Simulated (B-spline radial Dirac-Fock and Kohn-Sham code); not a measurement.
## Scattering functions of No⁵⁷⁺

System: nobelium as No⁵⁷⁺, configuration [Kr] 4d9.

These are calculated numbers from a radial finite-basis atomic code; the model is relativistic Hartree-Fock (Dirac-Fock) wave functions, averaged over the configuration. f₀ is the Fourier transform of the spherical electron density, S the Waller-Hartree incoherent function, and s = sin θ/λ. The electron scattering factor follows from the Mott-Bethe formula f_e = 0.023934 Å⁻¹·(Z − f₀)/s².

```csv
s (Å⁻¹),f₀,S,f_e (Å)
0,45.000,0.000,–
0.04,44.979,0.017,852.958
0.05,44.968,0.027,546.005
0.06,44.953,0.039,379.264
0.07,44.937,0.053,278.725
0.09,44.895,0.087,168.733
0.12,44.814,0.154,95.047
0.15,44.710,0.240,60.941
0.19,44.537,0.384,38.098
0.24,44.265,0.607,23.990
0.3,43.859,0.938,15.462
0.38,43.192,1.475,9.747
0.48,42.170,2.283,6.215
0.61,40.570,3.512,3.951
0.77,38.270,5.209,2.573
0.98,34.909,7.566,1.672
1.24,30.614,10.443,1.111
1.57,25.600,13.819,0.742
1.98,20.730,17.575,0.496
2.51,16.688,21.776,0.324
3.17,13.697,25.855,0.210
4.01,10.794,29.493,0.136
5.07,7.786,32.769,0.088
```

f₀ starts at the number of electrons, 45, and has fallen to half at s ≈ 1.83 Å⁻¹. The sum of ⟨r²⟩ over the electrons is 1.755 bohr². For an ion f_e diverges as s goes to zero, because of the net charge.
